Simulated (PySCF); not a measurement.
**Computed properties of C2H4BFO2, SMILES COB(F)C=O**

C₂H₄BFO₂, SMILES COB(F)C=O. Coordinates come from a ωB97X-D3(BJ)/def2-SVP optimisation. This is a generated structure with no PubChem entry under its InChIKey; it may be hypothetical. One conformer was computed; it need not be the lowest. All values are computed for the isolated molecule unless a solvent is named; none is compared with measurement here.

**Structure.** The optimised structure has Cs symmetry. All 24 harmonic modes at ωB97X-D3(BJ)/def2-SVP (PySCF) are real, so it is a minimum. With heavy atoms numbered as in [CH3:1][O:2][B:3]([F:4])[CH:5]=[O:6], the shortest bond between them is C5–O6 at 1.213 Å and the longest B3–C5 at 1.623 Å.

**Vibrations.** The strongest infrared lines (harmonic, unscaled, degenerate partners summed) lie at 1572 cm⁻¹ (363 km/mol, B 47 %, O 27 %, H 24 %), 1451 cm⁻¹ (163 km/mol, H 66 %, B 16 %, C 13 %), 1302 cm⁻¹ (149 km/mol, B 52 %, H 19 %, F 19 %). The softest mode is at 64 cm⁻¹ and the zero-point energy is 43.6 kcal/mol.

**Electronic structure.** B3LYP/def2-TZVP (PySCF) places the frontier levels at -7.19 and -2.58 eV, a gap of 4.61 eV, and gives a dipole moment of 0.92 D and a mean polarisability of 43.3 bohr³. PBE/def2-TZVP (PySCF) at the same geometry gives -5.78 and -3.39 eV, so its gap is 2.22 eV narrower. An orbital gap is neither the optical nor the fundamental gap.

**Excitations.** TDDFT-M06-2X/def2-SVPD (PySCF) has S1 at 2.72 eV (455 nm, f = 0.000, dark); the most intense of the 10 singlets computed lies at 7.10 eV (f = 0.09). T1 (TDA) is at 2.25 eV. TDDFT-PBE/def2-SVPD (PySCF) puts S1 at 2.64 eV.

**NMR.** GIAO shifts at KT2/pcSseg-1 (PySCF) (non-relativistic, atoms alike by connectivity averaged): ¹³C from 57.5 to 219.7 ppm against TMS; ¹H from 4.7 to 11.1 ppm against TMS; ¹⁹F at -129.4 ppm against CFCl3; ¹¹B at -1.4 ppm against BF3.
